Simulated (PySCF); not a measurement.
C₃H₃, charge +1. Atoms are numbered in the order given.

```xyz
6

C      0.7895     0.0000     0.0000
C     -0.3948     0.6838     0.0000
C     -0.3948    -0.6838     0.0000
H      1.8794     0.0000     0.0000
H     -0.9397     1.6276     0.0000
H     -0.9397    -1.6276     0.0000
```
Charge +1, spin multiplicity 1.

The structure is a stationary point at PBE-D3(BJ)/def2-TZVP.

Calculation: PBE/def2-TZVPD run with PySCF.

Mulliken values depend strongly on the basis, most of all with diffuse functions as here. ESP charges are fitted to the potential on shells at 1.4 to 2.0 van der Waals radii. The ion is D3h, so the differences in ESP charge among the three C atoms, and among the three H atoms, are a numerical artefact of the fit. Atomic charges (e):

```tsv
atom	meta-Löwdin	ESP fit	Mulliken	IAO
C1	___	0.06	0.02	0.07
C2	___	0.09	0.02	0.07
C3	___	0.09	0.02	0.07
H4	___	0.26	0.31	0.26
H5	___	0.25	0.31	0.26
H6	___	0.25	0.31	0.26
```

Problem. What belongs in the gaps? (Estimate from the structure and the level; the computed values follow.)

Solution. 
- C1, meta-Löwdin: 0.11
- C2, meta-Löwdin: 0.11
- C3, meta-Löwdin: 0.11
- H4, meta-Löwdin: 0.23
- H5, meta-Löwdin: 0.23
- H6, meta-Löwdin: 0.23
